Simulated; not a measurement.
System: sum formula GeH₄Te₄ (charge 0, singlet). SMILES: [TeH][Ge]([TeH])([TeH])[TeH]
Geometry from a B3LYP-D3(BJ)/def2-TZVP optimisation:
```xyz
9

Te     0.2770     2.0565    -1.6251
Ge    -0.0251     0.0315    -0.0413
Te    -1.7917     0.4375     1.8049
Te    -0.6988    -2.1775    -1.2153
Te     2.2576    -0.3728     1.1082
H     -1.2615     1.8766    -2.2341
H     -1.2523     1.9891     2.0724
H     -2.0144    -1.4571    -1.9383
H      3.0408    -0.4881    -0.3572
```
Charge 0, spin multiplicity 1.

Wanted: atomisation energy (electronic, to ground-state atoms), in kJ/mol. Cores are frozen in the correlated levels unless marked. Open shells are spin-unrestricted. No spin-orbit coupling. Frozen are the shells of the preceding noble gas and the d and f shells that filled before the atom's block. Past Kr the def2 sets carry scalar-relativistic core potentials. The coupled-cluster limit lacks core correlation, which all-electron functionals hold. CBS marks a two-point X^-3 extrapolation of the correlation energy; Hartree-Fock from the larger set.

| level | program | atomisation energy (kJ/mol) |
|---|---|---|
| BHLYP-D3(BJ)/def2-TZVPD | unnamed code + dftd3 | ? |
| CCSD(T)/CBS(def2-TZVPPD,def2-QZVPPD) | unnamed code | ? |

Task: Complete the blanks.

Result: 
- BHLYP-D3(BJ)/def2-TZVPD, atomisation energy (kJ/mol): 1962.6
- CCSD(T)/CBS(def2-TZVPPD,def2-QZVPPD), atomisation energy (kJ/mol): 2004.8
